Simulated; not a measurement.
System: dichloro(dimethyl)silane, C₂H₆Cl₂Si (charge 0, singlet). 
Geometry from a B3LYP-D3(BJ)/def2-TZVP optimisation:
```
Si
C 1 1.8548
H 2 1.0902 1 110.71
H 2 1.0918 3 108.46 1 121.08
H 2 1.0918 3 108.46 4 117.84
C 1 1.8548 2 114.27 3 -180.00
H 6 1.0902 1 110.71 2 180.00
H 6 1.0918 7 108.46 1 -121.08
H 6 1.0918 7 108.46 8 -117.84
Cl 1 2.0697 2 108.65 3 58.51
Cl 1 2.0697 2 108.65 3 -58.51
```

Parts of the frozen-core correlation energy in aug-cc-pV(D+d)Z (hartree). Frozen orbitals: 17; correlated occupied orbitals by spin: 16 and 16; virtual: 163 and 163. No spin-orbit coupling. No relativistic terms.

```
term                             value
-------------------------  -----------
reference (HF)             -1287.33283
MP2 opposite-spin           (withheld)
MP2 same-spin               (withheld)
CCSD correlation            (withheld)
(T)                           -0.02484
T1 diagnostic                    0.009
largest doubles amplitude        0.014
```

### Question
What belongs in the gaps?

### Answer

- MP2 opposite-spin, value: -0.52861
- MP2 same-spin, value: -0.17524
- CCSD correlation, value: -0.76702
